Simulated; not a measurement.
Question: Predict a relaxed structure of (NaMe)2 ring (C₂H₆Na₂), charge 0, singlet, at r2SCAN-D4/def2-SVP.

Answer: 
```xyz
10

Na    0.395    1.166   -0.528
C    -0.120   -0.821   -1.901
Na   -0.372   -1.179    0.532
C     0.113    0.822    1.901
H    -1.084   -0.641   -2.427
H     0.642   -0.464   -2.632
H     0.004   -1.926   -1.979
H     0.343    0.117    2.733
H     0.896    1.600    2.052
H    -0.816    1.326    2.249
```
 This is one stationary point.

Run time: the r2SCAN-D4/def2-SVP relaxation behind this (10 atoms in its input) took 22 s (wall time) on 4 threads of Intel Xeon at 2.5 GHz. The host was shared with other jobs. The program was a development build.
